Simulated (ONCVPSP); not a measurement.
**Transferability test, ONCV potential for O**

- Element: O
- Generator: ONCVPSP 4.0.1
- Type: optimised norm-conserving Vanderbilt (ONCV)
- Functional: LDA (Perdew-Wang 92)
- Relativity: scalar-relativistic
- Frozen core: [He]
- Valence charge: 6
- Reference configuration: 2s2 2p3.5 (charge +0.5)
- Partial waves: 2s: rc 0.95 bohr, ncon 3, nbas 6, qcut 6.5 1/bohr, 3 projectors, debl 3.2 Ha; 2p: rc 0.95 bohr, ncon 3, nbas 6, qcut 6.9 1/bohr, 2 projectors, debl 1.8 Ha; d scattering state at 0.08 Ha: rc 0.80 bohr, ncon 3, nbas 8, qcut 10 1/bohr, 3 projectors, debl 3.4 Ha
- Local potential: polynomial inside 0.65 bohr (lpopt 5, dvloc0 4 Ha)
- Core correction: none

Energies are relative to the spin-unpolarised reference configuration 2s2 2p3.5; without spin polarisation the order of configurations can differ from experiment.

```
valence configuration  charge  ΔE all-electron (eV)  error AE − PS (meV)
              2s2 2p4       0                -6.366                 +5.4
              2s2 2p3      +1                10.219                 +0.8
              2s2 2p2      +2                43.932                  +74
              2s0 2p6       0                22.865                 +160
```

The ONCVPSP run behind this took 3.2 s of wall time on one thread (processor not recorded).
